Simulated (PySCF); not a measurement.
Isomers of C3H6O2Si, mass 102.014 u with the commonest isotopes. Method: PySCF, PBE0-D3(BJ)/def2-SVP geometry optimisation, gas phase. One conformer each, none proved a minimum here; rigid rotors.

Problem. Order these by radius of gyration √(Σ m r²/M), largest first.
A. `[CH2:1]=[CH:2][SiH2:3][C:4](=[O:5])[OH:6]` with C1–C2–Si3–C4 128°, C2–Si3–C4–O5 17°, Si3–C4–O6–H -178°
B. `[O:1]=[CH:2]/[CH:3]=[CH:4]/[O:5][SiH3:6]` with O1–C2–C3–C4 0°, C3–C4–O5–Si6 170°
C. `[CH3:1][C:2]1=[CH:3][O:4][Si@H:5]1[OH:6]` with O4–Si5–O6–H 60°

Solution. B (2.222 Å), A (1.953 Å), C (1.701 Å).

Problem. Order these by rotational constant B, smallest first.
A. `[CH3:1][C:2]1=[CH:3][O:4][Si@H:5]1[OH:6]` with O4–Si5–O6–H 60°
B. `[CH2:1]=[CH:2][SiH2:3][C:4](=[O:5])[OH:6]` with C1–C2–Si3–C4 128°, C2–Si3–C4–O5 17°, Si3–C4–O6–H -178°
C. `[O:1]=[CH:2]/[CH:3]=[CH:4]/[O:5][SiH3:6]` with O1–C2–C3–C4 0°, C3–C4–O5–Si6 170°

Solution. C (1093 MHz), B (1564 MHz), A (2451 MHz).

Problem. Order these by rotational constant A, largest first.
A. `[CH3:1][C:2]1=[CH:3][O:4][Si@H:5]1[OH:6]` with O4–Si5–O6–H 60°
B. `[O:1]=[CH:2]/[CH:3]=[CH:4]/[O:5][SiH3:6]` with O1–C2–C3–C4 0°, C3–C4–O5–Si6 170°
C. `[CH2:1]=[CH:2][SiH2:3][C:4](=[O:5])[OH:6]` with C1–C2–Si3–C4 128°, C2–Si3–C4–O5 17°, Si3–C4–O6–H -178°

Solution. B (11362 MHz), C (6326 MHz), A (4808 MHz).

```tsv
SMILES	point group	Ia (u·Å²)	Ib (u·Å²)	Ic (u·Å²)	κ	μa (D)	μb (D)	μc (D)
O=C/C=C/O[SiH3]	–	44.48	462.23	500.18	-0.98	3.16	1.01	0.13
C=C[SiH2]C(=O)O	C1	79.89	323.09	375.09	-0.91	0.34	0.79	0.35
CC1=CO[Si@H]1O	C1	105.11	206.17	279.20	-0.57	1.52	1.12	0.99
```

Timing: 3 timed runs behind this (PBE0-D3(BJ)/def2-SVP geometry optimisation; inputs of 12 atoms) took 37 to 60 s of wall time each, on one thread of Arm Neoverse V2 (where recorded). Some hosts were shared, so the times are rough.
